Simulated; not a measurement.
Series: larger H-ended C nanodots. Gas-phase values, no solvent. Each species was relaxed from one start; no search for lower structures was made at this level. Strings in code marks are SMILES.

Calculation: PBE-D3(BJ)/def2-SVP run with an electronic-structure code. All candidates: neutral, multiplicity 1.

The HOMO is -5.82 eV. The dipole moment is 0.00 D. The HOMO–LUMO gap comes out as 6.15 eV.

Question: Name which member has these values.
(A) C10H16 nanodot `C1C2CC3CC1CC(C2)C3`
(B) C26H32 nanodot `C1C2CC34CC5CC67CC8CC1(C36)C1C3(C2)CC2CC1(C8)C7C(C5)(C2)C43`
(C) C35H36 nanodot

Answer: B, C26H32 nanodot `C1C2CC34CC5CC67CC8CC1(C36)C1C3(C2)CC2CC1(C8)C7C(C5)(C2)C43`. The others give C10H16 nanodot `C1C2CC3CC1CC(C2)C3`: -6.50 eV, 0.00 D, 6.91 eV; C35H36 nanodot: -5.53 eV, 0.00 D, 5.67 eV
